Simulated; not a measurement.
(CuMe)2 ring (C₂H₆Cu₂), relaxed as a singlet with RKS PBE0-D4/def2-SVP, starting from the GFN1-xTB geometry. Force threshold 0.02 eV/Å.

Start:

Cartesian coordinates in Å:
```
Cu 1.003 -0.380 -0.221
C -0.682 0.448 -1.896
Cu -1.068 0.374 0.222
C 0.688 -0.452 1.896
H -0.861 1.489 -2.170
H -1.463 -0.156 -2.355
H 0.239 0.173 -2.430
H 0.834 -1.494 2.180
H 1.511 0.127 2.316
H -0.199 -0.127 2.457
```

Question: Estimate the energy that the relaxation releases and the steps that it takes.

Answer: 0.32 eV, in 6 steps; 12 s on 4 threads of Arm Neoverse V2 on a shared host. No frequencies were taken in this run, so the end may be a saddle point.

Question: Does the start keep its bonding?

Answer: By distances, no bond broke or formed. The bond that changes most is Cu1–C2, from 2.52 to 2.31 Å (atoms count from 1).

Question: Predict the relaxed structure.

Answer: 
```xyz
10

Cu    0.954   -0.343   -0.281
C    -0.701    0.437   -1.688
Cu   -1.072    0.390    0.281
C     0.720   -0.445    1.690
H    -0.774    1.465   -2.081
H    -1.417   -0.193   -2.242
H     0.303    0.086   -2.079
H     0.806   -1.478    2.066
H     1.453    0.178    2.228
H    -0.272   -0.098    2.106
```
Bond lengths (bridged metal pairs left out): 4 × C–Cu 1.99 to 2.43 Å; 1 × Cu–Cu 2.23 Å; 6 × C–H 1.10 to 1.13 Å.
